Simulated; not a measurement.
Reactions of CH$_{3}$Cl$_{2}$FSSi (`CS[Si](F)(Cl)Cl`).

Calculated with an electronic-structure code (gas phase, PBE0-D4/def2-TZVP geometries, no zero-point term in ΔE). CBS: MP2 limit from def2 TZ/QZ plus the TZ coupled-cluster correction, frozen cores. This one scheme is used for every species. For Br outer-core shells are correlated without core-valence functions, which leaves a few kJ/mol of doubt a bond. Scalar relativity is left out up to krypton. Each species was taken in one conformer, which may not be the lowest.

(1) Order these by ΔE at CCSD(T)/CBS, lowest first. (Best estimate.)
A. `CS[Si](F)(Cl)Cl` + `C[BH][AlH][F]` → `C[BH][Al]([CH3])[F]` + `F[Si](S)(Cl)Cl`
B. `CS[Si](F)(Cl)Cl` + `C=C(O)Br` → `C=C(Br)OC` + `F[Si](S)(Cl)Cl`
C. `CS[Si](F)(Cl)Cl` + NH₃ → `N[Si](F)(Cl)Cl` + CH₃SH
D. `CS[Si](F)(Cl)Cl` + `S[SiH2]Cl` → `F[Si](Cl)(Cl)S[SiH2]Cl` + CH₃SH

Largest T1 diagnostic: 0.012, for `C[BH][AlH][F]`.

Answers

(1) A (-0.56 eV), C (-0.07 eV), D (+0.01 eV), B (+0.34 eV).

Wall times of runs on species here: PBE0-D4/def2-TZVP vibrational analysis (8 runs), 7.5 s to 2.9 min each. They ran on 2 to 4 threads of various AMD EPYC, Arm Neoverse and Intel Xeon processors (where recorded). Some shared hosts; development build.
